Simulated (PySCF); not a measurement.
Run record: coupled-cluster job, `Clc1cn[se]n1`.

Computed with EOM-CCSD/aug-cc-pVDZ, vertical, frozen core, gas phase (PySCF 2.14.0). Geometry: PBE0-D3(BJ)/def2-SVP. A driver script takes a list of jobs; this job's settings line and coordinates (Å) are shown.

Input:
```
{"job": {"kind": "eom", "basis": "aug-cc-pVDZ", "nee": 0}, "charge": 0, "multiplicity": 1}
Cl     3.169746    -0.307172     0.653032
C      1.480859    -0.085735     0.427582
C      0.934308     1.217592     0.109693
N     -0.354487     1.268276    -0.038972
Se    -0.988415    -0.398208     0.223749
N      0.648570    -1.070987     0.533867
H      1.549635     2.115506    -0.002307
```

Output:
```
E(HF) = -3044.5105383223
E(MP2) = -3045.4151701136
E(CCSD) = -3045.4312452778
T1 diagnostic = 0.0154

EOM-IP-CCSD (eV)   Koopmans (eV)
   9.4772       9.7067
  10.7965      12.5259
  11.2866      11.8637
  11.4883      12.9593
  12.1607      13.3716
  12.7891      13.8469
  13.8020      15.4671
  14.9733      16.6173
```

**Question.** How far is the first EOM-IP root from its Koopmans value?

**Answer.** 9.48 eV against 9.71 eV, a difference of -0.23 eV.

Summary of the converged run: CCSD correlation energy -0.9207 Eh; T1 diagnostic 0.015; first ionisation 9.48 eV.

The run took 11 min wall on one thread, Arm Neoverse V1, no GPU, on a shared host.
Labels such as C1 count atoms from 1, the log's own numbers from 0.
